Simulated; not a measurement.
Total energies of Cu(PH3)(SMe) (CH6CuPS) from the program at r2SCAN-D4/def2-TZVP, gas phase (1 Eh = 27.2114 eV = 2625.5 kJ/mol). The reference geometry is relaxed at PBE0-D4/def2-SVP.

```xyz
10

Cu    0.2124   -0.7112   -0.3091
P    -1.2377   -1.0787   -1.9119
H    -2.6262   -1.1320   -1.6185
H    -1.1514   -2.2909   -2.6450
H    -1.3154   -0.1922   -3.0186
S     1.6715   -0.4185    1.2425
C     1.1765    1.1970    1.9401
H     1.2263    2.0085    1.1983
H     1.8798    1.4424    2.7502
H     0.1645    1.1756    2.3721
```

```tsv
state	geometry	energy (Eh)
charge 0 singlet	reference	-2421.77611
charge 1 doublet	reference	-2421.50956
free Cu atom (doublet)	–	-1640.46806
free P atom (quartet)	–	-341.23792
free H atom (doublet)	–	-0.49993
free S atom (triplet)	–	-398.08366
free C atom (triplet)	–	-37.83292
```

Problem. Work out the vertical ionisation energy to the doublet.

Solution. E(charge 1 doublet) − E(charge 0 singlet) = -2421.50956 − (-2421.77611) = 0.26655 Eh = 7.25 eV. For comparison, −ε of the highest occupied level is 4.46 eV at this level, 2.79 eV less.

Problem. What is the binding energy per atom against free atoms?

Solution. Atoms: 1 × (-1640.46806) + 1 × (-341.23792) + 6 × (-0.49993) + 1 × (-398.08366) + 1 × (-37.83292) = -2420.62214 Eh. Binding: -2420.62214 − (-2421.77611) = 1.15397 Eh = 31.40 eV, or 3.14 eV for each of 10 atoms (no zero-point energy, no counterpoise term).

Time and hardware: of two timed runs behind this (r2SCAN-D4/def2-TZVP single point; inputs of 10 atoms), the shorter took 3.5 s of wall time and the longer 7.5 s, on 4 threads of Arm Neoverse V2. Launch command: `dft run in.yaml --threads 4 --pin off --events-out ev --progress --plain --max-ram 3916MiB`. The hosts were shared with other jobs. The program was a development build.
